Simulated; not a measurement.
A set of 12 reactions (ligand exchange), with CCSD(T)/CBS values in kJ/mol:

| reaction | ΔE |
| --- | --- |
| `N[Si](O)(S)Cl` + H₂S → `O[Si](S)(S)Cl` + NH₃ | 5.6 |
| `N[Si](O)(S)Cl` + NH₃ → `N[Si](N)(O)Cl` + H₂S | -11.5 |
| `C[O][In]([F])[Br]` + H–F → `[F][In]([F])[Br]` + CH₃OH | -20.5 |
| `[F][Sn]([F])([SeH])[SeH]` + H–F → `[F][Sn]([F])([F])[SeH]` + H₂Se | 42.6 |
| `N[Si](O)(S)Cl` + HCl → `N[Si](O)(Cl)Cl` + H₂S | -38.1 |
| `[CH3][Sc]([NH2])[OH]` + NH₃ → `[NH2][Sc]([NH2])[OH]` + CH₄ | -122.6 |
| `[NH2][Y]([NH2])[O][SiH3]` + `[OH][GeH2][SH]` → `[SiH3][O][GeH2][SH]` + `[NH2][Y]([NH2])[OH]` | 13.5 |
| `[CH3][AlH][GeH2][NH2]` + `O[SiH3]` → `[CH3][AlH][O][SiH3]` + `[NH2][GeH3]` | -150.8 |
| `CN[Si](F)(F)Cl` + CH₃OH → `CN[Si](F)(Cl)OC` + H–F | 32.3 |
| `[SiH3][GeH]([SiH3])[Cl]` + `CNC` → `CN(C)[SiH3]` + `[SiH3][GeH2][Cl]` | -20.0 |
| `[CH3][SnH]([F])[SeH]` + HCl → `[F][SnH]([Cl])[SeH]` + CH₄ | -98.1 |
| `N[SiH2]B(O)O` + H–F → `N[SiH2]F` + `OBO` | -185.6 |

Program: an electronic-structure code. Geometries: PBE0-D4/def2-TZVP. ΔE: electronic, gas phase. CCSD(T)/CBS adds triple-zeta CCSD(T) − MP2 to the extrapolated MP2 energy (def2 sets, frozen cores). This one scheme is used for every species. DFT in def2-TZVPP. B3LYP here is the variant with VWN-RPA as its local correlation; programs differ in this. Elements past krypton have def2 core potentials. For Br, Ge, In, Sc, Se, Sn, Y outer-core shells are correlated without core-valence functions, which leaves a few kJ/mol of doubt a bond. Scalar relativity is left out up to krypton. Each species was taken in one conformer, which may not be the lowest.

(1) Give the mean, mean absolute and largest difference (level minus CCSD(T)/CBS, kJ/mol) for: PBE-D4, r2SCAN-D4, PBE0-D4, B3LYP-D4, ωB97M-V, B2PLYP, r2SCAN, PBE0, HF/def2-TZVPP, MP2/def2-TZVPP, SCS-MP2/def2-TZVPP, CCSD/def2-TZVPP, CCSD(T)/def2-TZVPP, SCS-MP2/def2-QZVPP. (Estimate.)

The largest T1 diagnostic in the set is 0.015, for `[NH2][Sc]([NH2])[OH]` (customary mark 0.02).

CCSD(T)/CBS is a level of theory with its own doubt, and the functionals carry their triple-zeta basis error, so these figures describe this set and don't rank the functionals.

Answers

(1) The calculation gave: 
```csv
level,mean,mean absolute,largest
PBE-D4,4.1,8.3,22.2
r2SCAN-D4,-1.7,4.3,-9.5
PBE0-D4,2.7,5.8,14.3
B3LYP-D4,-2.8,3.3,-9.0
ωB97M-V,-2.9,3.9,-10.8
B2PLYP,-3.8,6.0,-11.4
r2SCAN,-1.9,4.9,-10.6
PBE0,2.2,5.9,13.4
HF/def2-TZVPP,-10.6,16.3,-39.5
MP2/def2-TZVPP,-1.5,3.5,-7.7
SCS-MP2/def2-TZVPP,-3.6,4.7,-10.7
CCSD/def2-TZVPP,-1.5,4.0,-7.4
CCSD(T)/def2-TZVPP,-0.4,2.2,-5.7
SCS-MP2/def2-QZVPP,-3.8,4.5,-12.1
```

Wall times of runs on species here (2 to 14 atoms): PBE-D4/def2-TZVPP single point (36 runs), 0.2 to 14 s each on 2 to 4 threads, plus one NVIDIA H100 GPU for one of the runs; r2SCAN-D4/def2-TZVPP single point (36 runs), 0.45 to 11 s each on 2 to 4 threads, plus one NVIDIA H100 GPU for one of the runs; MP2/def2-QZVPP single point (27 runs), 4.3 to 39 s each on 2 to 4 threads, plus one NVIDIA H100 GPU for one of the runs; PBE0-D4/def2-TZVP vibrational analysis (32 runs), 1.2 s to 3.6 min each on 2 to 4 threads. They ran on various AMD EPYC, Arm Neoverse and Intel Xeon processors (where recorded). Some hosts and some GPUs were shared, so the times are rough. The program was a development build.
